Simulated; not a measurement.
Gas-phase electronic energies from the program, PBE0-D4/def2-TZVP geometries. CBS: MP2 limit from def2 TZ/QZ plus the TZ coupled-cluster correction, frozen cores. Functionals use def2-TZVPP. B3LYP here is the variant with VWN-RPA as its local correlation; programs differ in this. One conformer a species, not always the lowest.

Consider the ligand exchange at the Si–C bond: `OC1([SiH3])[SiH2]S1` + `CCO` → `CCO[SiH3]` + `OC1[SiH2]S1`.

```json
{"level": "B3LYP-D4", "ΔE (kcal/mol)": "-21.6"}
{"level": "CCSD/def2-TZVPP", "ΔE (kcal/mol)": "-22.6"}
```

Problem. What does CCSD(T)/CBS give? (An estimate is asked.)

Solution. The calculation gave: -20.9 kcal/mol. The listed levels differ from it by -0.7, -1.7 kcal/mol.

Largest T1 diagnostic among the species: 0.014.

The D4 term adds +1.8 kcal/mol with B3LYP and +1.0 kcal/mol with PBE0; it sums over pairs of atoms, weighted by their polarisabilities, and B3LYP, whose exchange is more repulsive, gets the larger term. In def2-TZVPP, CCSD(T) changes the Hartree–Fock value by +6.9 kcal/mol (the triples alone add +1.3 kcal/mol) and MP2 changes it by +7.0 kcal/mol.

CCSD(T)/CBS has its own doubt, a few kJ/mol and more with outer-core shells, so smaller differences from it don't rank the levels.

Wall-clock times of runs on species here (8 to 12 atoms): PBE0-D4/def2-TZVPP single point (4 runs), 2.2 to 7.5 s each; PBE0-D4/def2-TZVP vibrational analysis (3 runs), 63 s to 2 min each. They ran on 2 to 4 threads of Arm Neoverse N1 or Arm Neoverse V1 (where recorded). Some hosts were shared with other jobs. The program was a development build.
